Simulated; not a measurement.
Calculated with an electronic-structure code (gas phase, PBE0-D4/def2-TZVP geometries, no zero-point term in ΔE). CCSD(T)/CBS is the MP2 limit (def2-TZVPP, def2-QZVPP) plus CCSD(T) − MP2 in def2-TZVPP, frozen cores. This one scheme is used for every species. DFT in def2-TZVPP. B3LYP here is the variant with VWN-RPA as its local correlation; programs differ in this. Elements past krypton have def2 core potentials. For Sb outer-core shells are correlated without core-valence functions, which leaves a few kJ/mol of doubt a bond. One conformer a species, not always the lowest.

Consider the redistribution: `[SiH3][SbH2]` + `ClC[SiH2]Cl` → `ClC[SiH2][SbH2]` + `[SiH3]Cl`.

```json
{"level": "B3LYP-D4", "ΔE (kcal/mol)": "1.7"}
{"level": "PBE", "ΔE (kcal/mol)": "2.5"}
{"level": "MP2/def2-TZVPP", "ΔE (kcal/mol)": "1.3"}
{"level": "CCSD(T)/def2-TZVPP", "ΔE (kcal/mol)": "1.7"}
```

(1) What does CCSD(T)/CBS give? (An estimate is asked.)

Largest T1 diagnostic among the species: 0.014.

## Answers

(1) Computed: +1.4 kcal/mol. The listed levels differ from it by 0.3, 1.1, -0.1, 0.3 kcal/mol.

The D4 term adds −0.9 kcal/mol with B3LYP and −0.5 kcal/mol with PBE0; it sums over pairs of atoms, weighted by their polarisabilities, and B3LYP, whose exchange is more repulsive, gets the larger term. In def2-TZVPP, CCSD(T) changes the Hartree–Fock value by −0.9 kcal/mol (the triples alone add −0.1 kcal/mol) and MP2 changes it by −1.3 kcal/mol.

CCSD(T)/CBS has its own doubt, a few kJ/mol and more with outer-core shells, so smaller differences from it don't rank the levels.

Wall times of runs on species here (5 to 10 atoms): PBE0-D4/def2-TZVPP single point (4 runs), 1.1 to 7.5 s each on 2 to 4 threads; PBE0-D4/def2-TZVP vibrational analysis (3 runs), 13 s to 4 min each on 2 threads. They ran on Arm Neoverse V1 or Intel Xeon Platinum 8259CL (where recorded). Some hosts were shared, and the program was a development build.
